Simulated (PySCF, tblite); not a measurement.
**Complex of MgClCH3 and 2 × ammonia**

A gas-phase complex of MgClCH3 and 2 × ammonia; neutral, singlet. The structure comes from a short search (6 tight-binding starts) and was relaxed by PBE0-D3(BJ)/def2-SVPD; another way of binding may lie lower. No frequency run checks that it is a minimum.

| part | name | SMILES | atoms | charge | multiplicity |
| --- | --- | --- | --- | --- | --- |
| 1 | MgClCH3 | [CH3][Mg][Cl] | 1–6 | 0 | 1 |
| 2 | ammonia | N | 7–10 | 0 | 1 |
| 3 | ammonia | N | 11–14 | 0 | 1 |

| atom | part | x (Å) | y (Å) | z (Å) |
| --- | --- | --- | --- | --- |
| C1 | 1 | 0.126 | 0.649 | 0.078 |
| Mg2 | 1 | 0.451 | -0.329 | -1.764 |
| Cl3 | 1 | 0.163 | -2.456 | -2.729 |
| H4 | 1 | -0.921 | 0.576 | 0.423 |
| H5 | 1 | 0.740 | 0.238 | 0.900 |
| H6 | 1 | 0.359 | 1.729 | 0.034 |
| N7 | 2 | -0.617 | 0.581 | -3.468 |
| H8 | 2 | -0.153 | 1.223 | -4.105 |
| H9 | 2 | -0.841 | -0.271 | -3.986 |
| H10 | 2 | -1.493 | 1.016 | -3.187 |
| N11 | 3 | 2.552 | -0.317 | -2.444 |
| H12 | 3 | 2.565 | -1.216 | -2.928 |
| H13 | 3 | 2.910 | 0.393 | -3.077 |
| H14 | 3 | 3.200 | -0.376 | -1.662 |

Contacts between parts, classed by geometry: Mg2···N7 2.208 Å (ion contact); Mg2···N11 2.208 Å (ion contact).

Deforming the relaxed parts to their shape here costs 7.8 kcal/mol, which the interaction energies leave out.

Interaction energies are complex less parts, with the parts frozen as they stand in it; counterpoise-corrected, in kcal/mol (PySCF).

Q: How strongly do the parts interact, level by level?

A: 
```json
{"level": "wB97M-D3(BJ)/def2-SVPD", "interaction": "-51.46", "superposition error removed": "-3.60"}
{"level": "PBE0-D3(BJ)/def2-SVPD", "interaction": "-52.03", "superposition error removed": "-3.60"}
```

Q: What holds them together? Decompose the wB97M-D3(BJ)/def2-SVPD energy: frozen parts, their antisymmetrised product, then relaxation.

A: electrostatic -87.8, Pauli repulsion +66.1, orbital relaxation -29.1, dispersion correction -4.2 kcal/mol, which sum to the value before the counterpoise correction; the Pauli term holds the exchange-correlation of the frozen density too. Of the attraction, 72 % is electrostatic, 24 % is orbital relaxation, 3 % is dispersion correction.

The parts were also relaxed and run alone, at the levels used for the complex: shieldings by PBE0/pcSseg-1.

Q: What does binding change?

A: 
| property | alone | in the complex | change |
| --- | --- | --- | --- |
| shielding of Mg2 (ppm) | 468.2 | 483.9 | +15.7 |
| shielding of N7 (ppm) | 266.6 | 241.3 | -25.3 |
| shielding of N11 (ppm) | 266.6 | 241.3 | -25.3 |

The 3 runs behind this took 76 s in all, one thread each of Intel Xeon 6975P-C on a shared host, launched as `OMP_NUM_THREADS=1 python cluster_run.py task.json out`.
